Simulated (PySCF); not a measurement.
Species: C5H9NO.
SMILES with atom numbers: `[CH3:1][N:2]([CH3:3])/[CH:4]=[CH:5]/[CH:6]=[O:7]` (hydrogens: H8, H9, H10 on C1; H11, H12, H13 on C3; H14 on C4; H15 on C5; H16 on C6)

The geometry is computed with GFN2-xTB (gas phase).

Task: Give the optimised bond lengths and angles.

Result: 
| bond | length (pm) |
| --- | --- |
| C1–N2, N2–C3 | 144.0 |
| N2–C4 | 133.9 |
| C4=C5 | 135.7 |
| C5–C6 | 143.5 |
| C6=O7 | 121.7 |
| C1–H8 and 5 like bonds | 109.1 |
| C4–H14 | 108.4 |
| C5–H15 | 107.7 |
| C6–H16 | 111.0 |

Bonds in one row agree within 1 pm and their mean is given. A selection of angles:
| angle | degrees |
| --- | --- |
| N2–C1–H8 | 111.6 |
| N2–C1–H9 | 110.0 |
| H8–C1–H9 | 108.7 |
| C1–N2–C3 | 116.1 |
| C1–N2–C4 | 121.8 |
| H11–C3–H13 | 108.3 |
| N2–C4–C5 | 128.6 |
| N2–C4–H14 | 115.4 |
| C5–C4–H14 | 116.0 |
| C4–C5–C6 | 119.1 |
| C4–C5–H15 | 123.2 |
| C6–C5–H15 | 117.7 |
| C5–C6–O7 | 126.1 |
| C5–C6–H16 | 113.9 |
| O7–C6–H16 | 120.0 |

Torsions: C1–N2–C4–C5 -2° (synperiplanar); N2–C4–C5–C6 -178° (antiperiplanar); C4–C5–C6–O7 0° (synperiplanar). The mirror-image conformer, all signs reversed, is as good.

The 3 C–N bonds span 1.339 Å (N2–C4, drawn single) to 1.441 Å (C1–N2, drawn single), a spread of 0.102 Å. The 2 C–C bonds span 1.357 Å (C4=C5, drawn double) to 1.435 Å (C5–C6, drawn single), a spread of 0.078 Å. Of the pairs four or more bonds apart, O7···H14 is among the closest relative to their van der Waals radii: 2.45 Å, 90 % of the sum of Bondi's values. N2 (enamine nitrogen) is almost planar (angles 121.8°, 121.3° and 116.1°, sum 359.2°, 0.07 Å off the plane of its three neighbours).

Whether it is a minimum is left open (no frequencies). The numbers are those of one conformer.

The B3LYP/pcJ-1 indirect spin-spin coupling run behind this (16 atoms in its input) took 72 s (wall time) on one thread (processor not recorded).
